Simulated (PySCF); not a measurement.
**How the electrostatic solvation energy scales with the dielectric constant**

System: H$_{7}$FSi$_{3}$ (SMILES F[SiH]([SiH3])[SiH3]), singlet, at a GFN2-xTB geometry. Level: HF/6-31G run with PySCF. Sums are taken with unrounded values, so a last digit can differ.

IEF-PCM at a fixed geometry gives E(solvent) - E(gas) = -4.71 kcal/mol in methanol (ε = 32.613). Other solvents: dichloromethane (ε = 8.93), toluene (ε = 2.3741).

Estimate the other solvents by scaling with f(ε) = (ε - 1)/(2ε + 1) (Onsager, for a dipole).

f = 0.4774 for methanol; each estimate is -4.71 × f(ε)/0.4774.
| solvent | f(ε) | estimate (kcal/mol) | IEF-PCM run (kcal/mol) |
|---|---|---|---|
| dichloromethane | 0.4205 | -4.15 | -4.10 |
| toluene | 0.2390 | -2.36 | -2.27 |
The scaling leaves out higher multipoles, the cavity's shape and the solute's polarisation. Cavity and dispersion terms are in neither column.
